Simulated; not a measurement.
`[CH3][Sn][OH]` + `CCC(C)Cl` → `[CH3][Sn][CH3]` + `CCC(O)Cl`  (formal exchange of groups at the Sn–O bond)

Isolated molecules relaxed with PBE0-D4/def2-TZVP; ΔE leaves out vibrations. CCSD(T)/CBS is the MP2 limit (def2-TZVPP, def2-QZVPP) plus CCSD(T) − MP2 in def2-TZVPP, frozen cores. Functionals use def2-TZVPP. def2 core potentials past Kr. For Sn outer-core shells are correlated without core-valence functions, which leaves a few kJ/mol of doubt a bond. Each species was taken in one conformer, which may not be the lowest.

`[CH3][Sn][OH]`:

Z-matrix (Å, degrees):
```
C
Sn 1 2.195
H 1 1.092 2 112.6
H 1 1.095 2 109.6 3 120.9
H 1 1.095 2 109.6 3 -121.0
O 2 1.985 1 94.9 3 179.7
H 6 0.961 2 114.5 1 -0.0
```

`CCC(C)Cl`:

```xyz
14

C     1.037   -0.911    1.376
C     0.526    0.225    0.511
C    -0.507   -0.185   -0.519
C    -0.906    0.944   -1.440
Cl   -1.985   -0.816    0.303
H     1.801   -0.557    2.071
H     0.228   -1.355    1.959
H     1.483   -1.701    0.765
H     1.360    0.674   -0.042
H     0.101    1.019    1.133
H    -0.139   -1.035   -1.098
H    -0.028    1.297   -1.989
H    -1.314    1.781   -0.869
H    -1.657    0.620   -2.161
```

`[CH3][Sn][CH3]`:

Cartesian coordinates in Å:
```
C 0.578 1.199 -0.862
Sn -0.147 0.953 1.190
C -0.582 -1.173 0.895
H 1.414 0.513 -1.036
H 0.903 2.217 -1.080
H -0.216 0.921 -1.563
H 0.333 -1.692 0.589
H -0.981 -1.654 1.789
H -1.303 -1.285 0.079
```

`CCC(O)Cl`:

```xyz
12

C     1.038   -1.130   -0.334
C    -0.190   -0.550    0.339
C    -0.408    0.915    0.062
O    -1.483    1.354    0.799
Cl   -0.708    1.187   -1.720
H     1.169   -2.176   -0.051
H     0.953   -1.081   -1.421
H     1.944   -0.592   -0.042
H    -0.108   -0.639    1.428
H    -1.095   -1.086    0.043
H     0.496    1.502    0.250
H    -1.607    2.296    0.647
```

| level | ΔE (eV) |
| --- | --- |
| LDA (SPW92) | 1.20 |
| r2SCAN-D4 | 1.27 |

Problem. What does CCSD(T)/CBS give? (An estimate is asked.)

Solution. Computed: +1.32 eV. The listed levels differ from it by -0.12, -0.05 eV.

Largest T1 diagnostic among the species: 0.016.

At CCSD(T), def2-SVP lies −0.14 eV from the extrapolated value and def2-TZVPP −0.07 eV. Leaving LDA and LC-ωPBE aside and taking each functional with its dispersion term where it has one, the values, not all of them listed here, spread over 0.13 eV, from HSE06-D4 to B97M-V. From r2SCAN to r2SCAN0 (25 % exact exchange), in def2-TZVPP and without D4, ΔE moves by −0.04 eV.

CCSD(T)/CBS has its own doubt, a few kJ/mol and more with outer-core shells, so smaller differences from it don't rank the levels.

Wall times of runs on species here (7 to 14 atoms): LC-wPBE/def2-TZVPP single point (4 runs), 1.2 to 2.8 s each on 2 to 4 threads; r2SCAN-D4/def2-TZVPP single point (4 runs), 2.1 to 5.5 s each on 2 to 4 threads; B97M-V/def2-TZVPP single point (4 runs), 4.1 to 11 s each on 2 to 4 threads; CCSD(T)/def2-QZVPP single point, 9 s on one NVIDIA H100 GPU, with 2 threads; MP2/def2-QZVPP single point (3 runs), 8 to 34 s each on 4 threads; CCSD(T)/def2-TZVPP single point (4 runs), 4.6 s to 4.3 min each on 2 to 4 threads, plus one NVIDIA H100 GPU for one of the runs. They ran on various AMD EPYC and Arm Neoverse processors. The hosts and some GPUs were shared with other jobs. The program was a development build.
